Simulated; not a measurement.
The numbers below are computed, except where a source is named.
Species: Es0.25+. Configuration: [Hg] 5f(up 5.5, down 5.5) 7s2 6p(up 3, down 2.75) (fractional occupations, a model configuration). Level of theory: scalar-relativistic Kohn-Sham, PBE, spin-polarised, spherical densities, finite nucleus; Fermi nuclear charge, rms radius 5.85 fm (estimated from 0.836 A^(1/3) + 0.57 fm) (a radial shooting solver on a logarithmic mesh with Libxc functionals).

Radial electron density D(r) = 4 pi r^2 rho(r):

r (bohr)   D(r) (e/bohr)    spin D(r)
0.0007001          21.15  -0.00000161
0.0009642          31.38  -0.00000148
0.001328           45.53     3.68e-07
0.001829           64.16   0.00000743
0.002518           86.91    0.0000290
0.003468           111.6    0.0000889
0.004776           133.6     0.000243
0.006577           145.9     0.000616
0.009057           143.7      0.00144
0.01247            131.6      0.00300
0.01718            129.2      0.00534
0.02365            155.2      0.00736
0.03257            192.7      0.00632
0.04486            191.5      0.00140
0.06178            159.9     0.000790
0.08508            175.1       0.0107
0.1172             190.5      0.00835
0.1613             135.3     -0.00257
0.2222             135.1       0.0204
0.306              129.8      0.00628
0.4214             64.11       0.0217
0.5803             50.18       0.0430
0.7991             38.38      -0.0126
1.101              21.22        0.137
1.516              11.19        0.220
2.087              4.200        0.103
2.874              1.409       0.0191
3.958             0.6386     0.000328
5.451             0.2025    -0.000984
7.507            0.02763    -0.000269
10.34           0.001168   -0.0000186

D(r) has 4 maxima, at r = 0.00736, 0.0379, 0.107, 0.259 bohr, and minima at 0.0154, 0.0669, 0.186 bohr, inside which lie 1.82, 10.71, 30.16 electrons.

The calculation behind this needed 0.35 s of wall time on one thread (processor not recorded).
